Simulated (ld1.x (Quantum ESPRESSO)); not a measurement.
## Logarithmic derivatives: chromium (Cr), TM

Cr, norm-conserving Troullier–Martins (Kleinman–Bylander form), made with ld1.x (Quantum ESPRESSO) 7.5 (PBE, scalar-relativistic). Core [Ar], reference 3d5 4s1 4p0. Waves: 4p (bound, empty): rc 3.85 bohr; 3d (bound): rc 1.20 bohr; 4s (bound): rc 2.35 bohr. Local part: the s channel. Core correction: a·sin(br)/r model core inside 1.25 bohr.

The phase is arctan(r·u′/u) with u = r·R(r), unwrapped; energies in Ry, scanned from -2 to 5 Ry. A pole is an energy at which the radial function vanishes at the test radius. The pseudo phase is shifted by a multiple of π to meet the all-electron one at the reference energy, and phase errors are pseudo minus all-electron; the curves can meet again beyond the range given. Levels narrower than the energy grid can be missing from the lists of poles.

**Question.** For each channel, where are the poles, and over which energies does the pseudopotential scatter like the atom?

**Answer.**

```csv
channel,radius (bohr),reference energy (Ry),"poles, all-electron","poles, pseudo",unbroken range about the reference energy with phases within 0.05 rad,phase error 1 Ry above the reference energy (rad)
s,4.22,-0.29,"0.03, 2.68","0.03, 2.47",below 0.9,-0.014
p,4.22,-0.07,"0.52, 3.26","0.52, 3.22",below 1.4,-0.007
d,4.22,-0.21,"-0.18, 1.46, 4.28","-0.18, 1.63",below 0.3,+0.111
```

Phases in the s channel:

| E (Ry) | all-electron | pseudo |
| --- | --- | --- |
| -2.00 | 1.386 | 1.386 |
| -1.76 | 1.371 | 1.371 |
| -1.52 | 1.350 | 1.350 |
| -1.28 | 1.320 | 1.320 |
| -1.04 | 1.273 | 1.273 |
| -0.80 | 1.182 | 1.182 |
| -0.56 | 0.901 | 0.901 |
| -0.32 | -0.762 | -0.762 |
| -0.08 | -1.479 | -1.480 |
| 0.16 | -1.645 | -1.646 |
| 0.40 | -1.749 | -1.752 |
| 0.64 | -1.869 | -1.879 |
| 0.88 | -2.099 | -2.140 |
| 1.12 | -2.856 | -3.066 |
| 1.36 | -4.038 | -4.156 |
| 1.60 | -4.405 | -4.455 |
| 1.84 | -4.542 | -4.574 |
| 2.08 | -4.614 | -4.641 |
| 2.32 | -4.662 | -4.688 |
| 2.56 | -4.697 | -4.726 |
| 2.80 | -4.727 | -4.762 |
| 3.04 | -4.756 | -4.802 |
| 3.28 | -4.785 | -4.857 |
| 3.52 | -4.820 | -4.954 |
| 3.76 | -4.866 | -5.228 |
| 4.00 | -4.940 | -6.672 |
| 4.24 | -5.093 | -7.506 |
| 4.48 | -5.602 | -7.678 |
| 4.72 | -7.002 | -7.750 |
| 4.96 | -7.495 | -7.793 |

Run time: the run behind this took 2.7 s on one thread (processor not recorded).
